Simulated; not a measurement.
The structure below was handed to an optimiser as a first guess. C2H4N (intended: SMILES [CH2]N=C), positions of N2 and C3 exchanged.

```xyz
7

C      1.1409    -0.0711    -0.2916
N     -1.1397     0.1378     0.2785
C      0.0175     0.5343    -0.1263
H      1.2341    -1.1480    -0.4253
H      2.0283     0.5309    -0.3789
H     -1.9903     0.7544     0.0435
H     -1.2908    -0.7382     0.9002
```
Charge 0, spin multiplicity 2.

Level of theory: CAM-B3LYP/def2-TZVP, unrestricted.

After 14 energy evaluations the energy has fallen by 0.361 eV and it keeps the bonding that the shown geometry already has, which is not the intended one. The end point (C1): minimum.

Final geometry:
Distances (Å): C1–C3 1.313, C1–H4 1.089, C1–H5 1.081, N2–C3 1.349, N2–H6 1.005, N2–H7 1.009; angles (°): C3–C1–H4 121.2, C3–C1–H5 121.3, H4–C1–H5 117.4, C3–N2–H6 118.5, C3–N2–H7 118.8, H6–N2–H7 114.8, C1–C3–N2 133.8.

Another start of this set ends 0.52 eV lower at this level (the intended structure, SMILES [CH2]N=C; C2v). At the end point <S²> = 0.75. Bonds are judged by distance (1.2 times the sum of covalent radii, 1.32 for bridging hydrogen, 1.5 where pieces are held stiffly; atoms across a flat four-ring of two O, N, S or halogen bridges, and doubly bridged s-block atoms, are not joined).
